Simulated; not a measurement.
`C[CH](O)[SnH3]` + `[CH3][GeH]([CH3])[Br]` → `[CH3][Ge]([CH3])([CH3])[Br]` + `O[CH2][SnH3]`  (formal exchange of groups at a C–C bond)

Program: an electronic-structure code. Geometries: PBE0-D4/def2-TZVP. ΔE: electronic, gas phase. CBS: MP2 limit from def2 TZ/QZ plus the TZ coupled-cluster correction, frozen cores. Functionals use def2-TZVPP. Elements past krypton have def2 core potentials. For Br, Ge, Sn outer-core shells are correlated without core-valence functions, which leaves a few kJ/mol of doubt a bond. Scalar relativity is left out up to krypton. One conformer a species, not always the lowest.

`C[CH](O)[SnH3]`:

Cartesian coordinates in Å:
```
C -0.870 0.421 1.088
C 0.237 0.567 0.067
O -0.136 1.413 -1.010
Sn 0.777 -1.319 -0.859
H -0.565 -0.232 1.911
H -1.129 1.395 1.524
H -1.776 0.007 0.637
H 1.140 0.953 0.560
H -0.413 2.263 -0.649
H -0.610 -1.991 -1.594
H 1.344 -2.394 0.348
H 2.003 -1.083 -2.021
```

`[CH3][GeH]([CH3])[Br]`:

Cartesian coordinates in Å:
```
C -1.615 -0.340 0.252
Ge 0.188 -0.475 -0.461
C 1.453 0.703 0.427
Br 0.087 0.197 -2.689
H -1.960 0.693 0.194
H -1.626 -0.660 1.296
H -2.294 -0.973 -0.319
H 0.685 -1.931 -0.496
H 1.102 1.734 0.369
H 1.550 0.419 1.478
H 2.430 0.634 -0.050
```

`[CH3][Ge]([CH3])([CH3])[Br]`:

Cartesian coordinates in Å:
```
C 0.972 1.597 0.172
Ge -0.297 0.156 -0.147
C 0.349 -1.129 -1.458
C -0.891 -0.693 1.499
Br -2.192 1.152 -1.089
H 1.222 2.092 -0.766
H 1.886 1.196 0.615
H 0.542 2.331 0.853
H 0.600 -0.622 -2.390
H -0.419 -1.876 -1.662
H 1.241 -1.633 -1.078
H -0.047 -1.183 1.991
H -1.656 -1.440 1.283
H -1.310 0.052 2.176
```

`O[CH2][SnH3]`:

```xyz
9

O    -0.149   -1.492   -1.123
C    -0.371   -0.933    0.156
Sn    0.454    1.070    0.348
H    -0.626   -0.973   -1.775
H     0.136   -1.582    0.872
H    -1.434   -0.921    0.422
H    -0.073    1.960   -1.019
H    -0.098    1.848    1.768
H     2.160    1.023    0.352
```

| level | ΔE (eV) |
| --- | --- |
| ωB97X-V | -0.27 |
| MP2/def2-QZVPP | -0.32 |

Task: What does CCSD(T)/CBS give? (Estimate.)

Result: the program gave: -0.30 eV. The listed levels differ from it by 0.03, -0.02 eV.

Largest T1 diagnostic among the species: 0.012.

In def2-TZVPP, CCSD(T) changes the Hartree–Fock value by −0.06 eV (the triples alone add −0.01 eV) and MP2 changes it by −0.08 eV.

CCSD(T)/CBS has its own doubt, a few kJ/mol and more with outer-core shells, so smaller differences from it don't rank the levels.

Wall times of runs on species here (9 to 14 atoms): PBE0-D4/def2-TZVPP single point (4 runs), 2.4 to 7 s each on 2 to 4 threads, plus one NVIDIA H100 GPU for one of the runs; MP2/def2-QZVPP single point (4 runs), 9 to 19 s each on 2 to 4 threads, plus one NVIDIA H100 GPU for 2 of the runs; PBE0-D4/def2-TZVP relaxation (4 runs), 18 to 31 s each on 2 to 4 threads, plus one NVIDIA H100 GPU for 2 of the runs; PBE0-D4/def2-TZVP vibrational analysis (2 runs), 88 s to 1.7 min each on 2 threads, plus one NVIDIA H100 GPU for one of the runs. They ran on various AMD EPYC, Arm Neoverse and Intel Xeon processors. The hosts and some GPUs were shared with other jobs. The program was a development build.
